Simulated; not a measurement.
One reagent, a row of partners

Four-centre ligand exchange: SiH₄ meets different reagents, and the same bond of it breaks. Each row is one chosen step, not always the lowest open to these reactants.

Gas-phase electronic energies, without zero-point energy, by CCSD(T) at an estimated basis limit (MP2 extrapolated from triple and quadruple zeta, plus CCSD(T) − MP2 in triple zeta); the program, def2-TZVPP and QZVPP, frozen cores, core potentials past krypton, on PBE0-D4/def2-TZVP structures. Extrapolation: Hartree–Fock as exp(−7.88 √X), correlation as X^−2.97. All energies, in kJ/mol, count from the separated reactants, without counterpoise correction; the start and end structures are the complexes reached by relaxing down from the saddle, and deeper ones may exist. Brackets give SMILES, or, where every atom is bracketed, only which atoms are joined. Steps whose reference was doubtful or whose search ended elsewhere are left out.

| reactants | products | broken | formed | start structure | saddle | end structure | saddle by PBE0-D4/TZ |
| --- | --- | --- | --- | --- | --- | --- | --- |
| SnH₄S ([SH][SnH3]) + SiH₄ | SnSiH₆ ([SiH3][SnH3]) + H₂S | H–Si, S–Sn | H–S, Si–Sn | -10.0 | ? | 21.6 | 204.5 |
| SiN₂H₆ ([NH2][SiH2][NH2]) + SiH₄ | Si₂NH₇ ([NH2][SiH2][SiH3]) + NH₃ | H–Si, N–Si | H–N, Si–Si | -6.7 | 198.3 | 51.2 | 164.3 |
| CH₅BO ([BH2][O][CH3]) + SiH₄ | BSiH₅ ([BH2][SiH3]) + CH₄O ([CH3][OH]), still joined by a dative B–O bond | B–O, H–Si | B–Si, H–O | -5.8 | 197.3 | 85.9 | 167.0 |
| SiH₄O₂ ([OH][SiH2][OH]) + SiH₄ | Si₂H₆O ([OH][SiH2][SiH3]) + H₂O | H–Si, O–Si | H–O, Si–Si | -7.5 | 274.3 | 86.7 | 237.9 |
| SiH₃OF ([OH][SiH2][F]) + SiH₄ | Si₂H₆O ([OH][SiH2][SiH3]) + HF | F–Si, H–Si | F–H, Si–Si | -3.8 | 293.3 | 144.0 | 255.4 |
| BF₃ ([F][B]([F])[F]) + SiH₄ | BSiH₃F₂ ([F][B]([F])[SiH3]) + HF | B–F, H–Si | B–Si, F–H | -5.6 | 270.4 | 145.6 | 239.6 |

Q: Fit a straight line of the saddle against the PBE0-D4 saddle to the 5 complete rows, and use it to predict the missing value.

A: Means: x̄ = 212.8, ȳ = 246.7. Σ(x − x̄)(y − ȳ) = 7923 and Σ(x − x̄)² = 7613, so the slope is 1.041 (correlation 1.00). For x = 204.5: y = 246.7 + 1.041 × (204.5 − (212.8)) = 238.1 kJ/mol. The calculation gives 230.5 kJ/mol, so the line misses by 7.6 kJ/mol.

Above its own start structure that saddle lies 240.5 kJ/mol.

Q: How do the PBE0-D4 saddles lie against the coupled-cluster estimate?

A: All lower, by 26.0 to 37.9 kJ/mol.

No T1 diagnostic of these runs exceeds 0.016. The filled d shells of Sn are correlated in sets not built for that, so values that involve them are less sure.

For scale, one of the runs: CCSD(T)/def2-TZVPP, 286 basis functions, launched by `dft run in.yaml --threads 8 --pin off --events-out ev --progress --plain --max-ram 19148MiB`. Time: 120 s of wall clock on 8 CPU threads of an Arm Neoverse V1; the host was shared. Peak host memory: 8.2 GiB.
